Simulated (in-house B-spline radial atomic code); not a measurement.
Spin-orbit splittings of orbital energies (j = l + 1/2 less j = l - 1/2) and ratios of mean radii (lower j over upper j) along the 73-electron series, configuration [Xe] 4f14 5d5. Computed with an all-electron radial atomic-structure program (B-spline basis): Dirac-Hartree-Fock, average of the configuration, finite nuclei.

For ions that NIST doesn't list, the configuration is carried over from the isoelectronic series.

| ion | Z | splitting of 4d (eV) | radius ratio of 4d | splitting of 4p (eV) | radius ratio of 4p | splitting of 4f (eV) | radius ratio of 4f |
| --- | --- | --- | --- | --- | --- | --- | --- |
| Ds37+ | 110 | 115.24 | 0.96051 | 689.25 | 0.85189 | 33.669 | 0.98058 |
| Rg38+ | 111 | 120.87 | 0.95986 | 729.58 | 0.84836 | 35.462 | 0.98026 |
| Cn39+ | 112 | 126.71 | 0.9592 | 772.15 | 0.84472 | 37.323 | 0.97992 |
| Fl41+ | 114 | 139.05 | 0.95784 | 864.61 | 0.83714 | 41.259 | 0.97925 |
| Mc42+ | 115 | 145.55 | 0.95716 | 914.83 | 0.83318 | 43.336 | 0.9789 |
| Lv43+ | 116 | 152.29 | 0.95646 | 967.89 | 0.82911 | 45.489 | 0.97855 |
| Ts44+ | 117 | 159.26 | 0.95575 | 1024.02 | 0.82491 | 47.718 | 0.97819 |
| Og45+ | 118 | 166.47 | 0.95504 | 1083.41 | 0.82058 | 50.027 | 0.97783 |

Task: With what power of Z does the column «splitting of 4d (eV)» change over this range?

Result: A fit of the logarithm of its size against log Z from Z = 110 to 118 has slope 5.24. An unscreened hydrogenic electron would give 4 at low Z; screening makes the apparent power larger near the neutral end, and relativity raises it again at high Z.

Cost: 8 timed runs behind this needed 0.72 to 1.9 s of wall time each (median 1.2 s), on one thread (processor not recorded).
